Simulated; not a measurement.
# Match the barriers

Saddle point of CH$_{7}$BO$_{2}$S, closed shell (CH₅BO₂ ([CH3][B]([OH])[OH]) + H₂S → BH₃SO₂ ([OH][B]([OH])[SH]) + CH₄; bonds formed: B1–S6, C2–H5; bonds broken: B1–C2, H5–S6), PBE0-D4/def2-TZVP structure:

B1  (-0.367, -0.169, -0.266)
C2  (0.270, 0.054, 1.364)
O3  (-0.013, -1.459, -0.634)
O4  (-1.656, 0.356, -0.291)
H5  (0.671, 0.687, 0.211)
S6  (0.851, 1.257, -1.383)
H7  (1.203, -0.461, 1.587)
H8  (0.209, 1.022, 1.863)
H9  (-0.563, -0.551, 1.731)
H10  (-0.513, -1.765, -1.394)
H11  (-1.922, 0.660, -1.160)
H12  (1.829, 0.370, -1.628)
(Å)

Basis: def2-TZVPP, with def2-QZVPP for the basis limit; cores frozen in the correlated methods. Extrapolation: Hartree–Fock as exp(−7.88 √X), correlation as X^−2.97. Four methods, as single points on the PBE0-D4 structures, gave these electronic barriers from the start structure: 38.42, 40.83, 45.18, 67.46 kcal/mol.

(1) The methods were, in alphabetical order, HF, MP2, PBE-D4, r2SCAN-D4. Which gave which? (Judge from chemistry; the calculation decides.)

No T1 diagnostic of these runs exceeds 0.012.

## Answers

(1) By the calculation: PBE-D4 38.42; r2SCAN-D4 40.83; MP2 45.18; HF 67.46 kcal/mol. For comparison, CCSD(T) at an estimated basis limit (MP2 extrapolated from triple and quadruple zeta, plus CCSD(T) − MP2 in triple zeta) gives 48.05 kcal/mol.

Labels in which every atom is bracketed show which atoms are joined, not bond orders.

For scale, one of the runs: CCSD(T)/def2-TZVPP, 264 basis functions, launched by `dft run in.yaml --threads 8 --pin off --events-out ev --progress --plain --max-ram 19148MiB`. The run took 2.2 min on 8 CPU threads of an Arm Neoverse V1 (shared host), with 6.8 GiB of host memory at its peak.
